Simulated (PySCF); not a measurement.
$^{17}$O chemical shifts

- shielding tensors at PBE0/pcSseg-1 (GIAO)
- geometry: GFN2-xTB
- run in PySCF 2.14.0 with density-fitted response routines
- one conformer, non-relativistic Hamiltonian, isolated molecule, fast rotation and ring inversion assumed for equivalent nuclei

Shieldings were converted by a linear fit to measured shifts: $^{17}$O (scatter 10.7 ppm rms, 12.2 ppm with the 3 outliers that the fit left out vs liquid water, solution or neat liquid). A few per cent of atoms miss by over 2 rms, more outside the fitted compound classes.

Problem. Give the $^{17}$O shifts of `O=C(Cl)c1cccc(C(=O)Cl)c1`, `C=N[Si@H](C)OCC`, `C=CCN(C)[SiH2]O`, `O1P2OP3OP1OP(O2)O3`.

Solution. 
```json
{"compound": "O=C(Cl)c1cccc(C(=O)Cl)c1", "environment": "carbonyl oxygen (×2)", "δ (ppm)": "482.3"}
{"compound": "C=N[Si@H](C)OCC", "environment": "oxygen bonded to C, Si", "δ (ppm)": "14.2"}
{"compound": "C=CCN(C)[SiH2]O", "environment": "oxygen bonded to Si, H", "δ (ppm)": "-8.6"}
{"compound": "O1P2OP3OP1OP(O2)O3", "environment": "oxygen bonded to 2 P, in a 6-membered ring (×6)", "δ (ppm)": "107.9"}
```

Problem. Order these by $^{17}$O shift, lowest first.
A. CO[C@@H]1CCN[SiH2]1
B. C=CCC(=C)OC(F)(F)F
C. O=C(Cl)c1ccccc1[SiH3]

Solution. A (-13.7 ppm, ether oxygen), B (125.0 ppm, ether oxygen), C (465.7 ppm, carbonyl oxygen).

Timing: 7 timed runs behind this (PBE0/pcSseg-1 NMR shielding; inputs of 10 to 18 atoms) needed 33 s to 1.9 min of wall time each (median 66 s), on one thread of various Arm Neoverse and Intel Xeon processors (where recorded). Some hosts were shared with other jobs, which can slow a run.
